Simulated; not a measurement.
Gas-phase electronic energies from the program, PBE0-D4/def2-TZVP geometries. CCSD(T)/CBS is the MP2 limit (def2-TZVPP, def2-QZVPP) plus CCSD(T) − MP2 in def2-TZVPP, frozen cores. DFT in def2-TZVPP. One conformer a species, not always the lowest.

`FCC[SiH3]` + `NC(O)(O)F` → `OC(O)(F)N[SiH3]` + `CCF`  (ligand exchange at the Si–C bond)

```json
{"level": "B2PLYP", "ΔE (kJ/mol)": "-53.9"}
{"level": "HF/def2-TZVPP", "ΔE (kJ/mol)": "-59.9"}
{"level": "MP2/def2-TZVPP", "ΔE (kJ/mol)": "-54.7"}
{"level": "CCSD/def2-TZVPP", "ΔE (kJ/mol)": "-52.7"}
{"level": "HF/def2-QZVPP", "ΔE (kJ/mol)": "-61.0"}
{"level": "HF/CBS(def2)", "ΔE (kJ/mol)": "-61.1"}
{"level": "MP2/CBS(def2)", "ΔE (kJ/mol)": "-55.6"}
{"level": "CCSD/CBS(def2)", "ΔE (kJ/mol)": "-53.6"}
```

Question: What does CCSD(T)/CBS give? (Estimate.)

Answer: the program gave: -52.6 kJ/mol. The listed levels differ from it by -1.3, -7.3, -2.1, -0.1, -8.4, -8.5, -3.0, -1.0 kJ/mol.

Largest T1 diagnostic among the species: 0.011.

In def2-TZVPP, CCSD(T) changes the Hartree–Fock value by +8.2 kJ/mol (the triples alone add +1.0 kJ/mol) and MP2 changes it by +5.2 kJ/mol.

CCSD(T)/CBS has its own doubt, a few kJ/mol and more with outer-core shells, so smaller differences from it don't rank the levels.

Wall-clock times of runs on species here (8 to 12 atoms): PBE0-D4/def2-TZVPP single point (4 runs), 1.6 to 4.1 s each; CCSD(T)/def2-TZVPP single point (4 runs), 9.5 s to 9.1 min each. They ran on 2 to 4 threads of AMD EPYC 7B13 or Arm Neoverse V1 (where recorded). Some hosts were shared with other jobs. The program was a development build.
